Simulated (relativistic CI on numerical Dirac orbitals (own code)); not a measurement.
Method of calculation: Dirac-Coulomb-Breit CI, orbitals from a KLI potential per configuration, model QED, unscaled Slater integrals (own radial code, finite nucleus).

Configurations in the expansion (outside the closed core [Ar]): 3d10.4s2, 3d10.4s.4p, 3d10.4p2, 3d10.4s.4d, 3d10.4s.4f, 3d10.4d2, 3d10.4p.4d, 3d10.4f2, 3d10.4p.4f, 3d10.4d.4f, 3d10.4s.5s, 3d10.4s.5p, 3d10.4s.5d, 3d10.4s.5f, 3d10.4s.5g, 3d10.4s.6s, 3d9.4s2.4p, 3d10.4s.6p, 3d10.4s.6d, 3d10.4s.6f, 3d9.4s2.4d, 3d10.4s.7s, 3d9.4s2.4f, 3d9.4s2.5s, 3d9.4s2.5p, 3d9.4s2.5d. Double excitations out of closed p, d and f shells are left out; levels of such configurations are missing from the list, as are those of other unlisted configurations, and high levels can miss mixing partners. These lack a partner that the ground configuration has and come out too high: 3d9.4s2.4p, 3d9.4s2.4d, 3d9.4s2.4f, 3d9.4s2.5s, 3d9.4s2.5p.

At this charge energies of transitions that change n are usually good to better than 1 %, and those within a shell (Δn = 0) to a few per cent.

Outline of the computed level scheme of Bh LXXVIII. Lowest level of each configuration: 3d10.4s2 1S_0 at 0.00 eV; 3d10.4s.4p 3P°_0 at 173.53 eV; 3d10.4p2 3P_0 at 393.33 eV; 3d10.4s.4d 3D_1 at 1199.46 eV; 3d10.4p.4d 3F°_2 at 1381.73 eV; 3d10.4s.4f 3F°_2 at 1622.28 eV; 3d10.4p.4f 3G_3 at 1812.74 eV; 3d10.4d2 3F_2 at 2411.45 eV.

Some strong electric-dipole decays among the lowest 45 levels: 3d10.4d2 3P_0 → 3d10.4p.4d 3D°_1 (3.7e+13 s⁻¹); 3d10.4p2 1S_0 → 3d10.4s.4p 1P°_1 (3.0e+13 s⁻¹); 3d10.4s.4d 3D_2 → 3d10.4s.4p 3P°_1 (2.5e+13 s⁻¹); 3d10.4p.4d 3D°_1 → 3d10.4p2 3P_0 (2.5e+13 s⁻¹); 3d10.4p.4d 3F°_3 → 3d10.4s.4d 3D_2 (2.2e+13 s⁻¹); 3d10.4s.4p 1P°_1 → 3d10.4s2 1S_0 (2.1e+13 s⁻¹); 3d10.4d2 3F_2 → 3d10.4p.4d 3F°_2 (1.9e+13 s⁻¹); 3d10.4d2 3P_1 → 3d10.4p.4d 3P°_2 (1.9e+13 s⁻¹).

LS names give the leading component of a level, which can be under half, so a name can repeat, a term be missing and a line seem to break the LS rules.

Run time: the run behind this took 1.6 s on one thread of Intel Xeon 6975P-C (Granite Rapids). The host was shared with other jobs.
